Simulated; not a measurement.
Results of a calculation; reference values are marked as such.
Ionisation ladder of protactinium, from Pa I to Pa IX. Each ion is in the ground configuration listed by NIST, and IE = E(next ion) - E(this ion). Code: a radial shooting solver on a logarithmic mesh with Libxc functionals. Model: scalar-relativistic Kohn-Sham, r2SCAN, spin-polarised, spherical densities, finite nucleus; open shells are filled with parallel spins first (spin-orbit coupling, left out, can overturn this in heavy ions); meta-GGA in the generalised Kohn-Sham scheme; Fermi nuclear charge, rms radius 5.6995 fm.

| species | configuration | IE, Delta-SCF (eV) | <r> HOMO (bohr) | IE, NIST (eV) | kind | error (eV) |
|---|---|---|---|---|---|---|
| Pa I | [Rn] 5f2 6d1 7s2 | 5.646 | 1.60 | 5.9 | semi-emp. | -0.244 |
| Pa II | [Rn] 5f2 7s2 | 12.110 | 3.85 | 11.9 | semi-emp. | +0.210 |
| Pa III | [Rn] 5f2 6d1 | 17.921 | 2.76 | 18.6 | semi-emp. | -0.679 |
| Pa IV | [Rn] 5f2 | 31.005 | 1.47 | 30.9 | semi-emp. | +0.105 |
| Pa V | [Rn] 5f1 | 45.013 | 1.38 | 44.3 | theory | +0.713 |
| Pa VI | [Rn] | 76.490 | 1.71 | 72 | theory | +4.490 |
| Pa VII | [Hg] 6p5 | 88.546 | 1.68 | 85 | theory | +3.446 |
| Pa VIII | [Hg] 6p4 | 100.43 | 1.64 | 99 | theory | +1.5 |
| Pa IX | [Hg] 6p3 | 118.16 | 1.61 | 111 | theory | +7.2 |

Reference values: NIST Atomic Spectra Database (exp. = measured, semi-emp. = semi-empirical, theory = theoretical value adopted there). Errors are taken from the NIST values before rounding. The ionisation energy per charge of the ion left behind rises most, in proportion, at Pa VI ([Rn]), from 9.003 to 12.748 eV. Against the entries that are not theoretical the mean signed error is -1.4 % and the largest -4.1 %. Open shells are spherical and high-spin; term and fine-structure splittings are not resolved. Spin-orbit splitting is averaged out at the scalar-relativistic level.

Run times: 10 timed runs behind this took 0.31 to 5.6 s of wall time each (median 0.37 s), on one thread (processor not recorded).
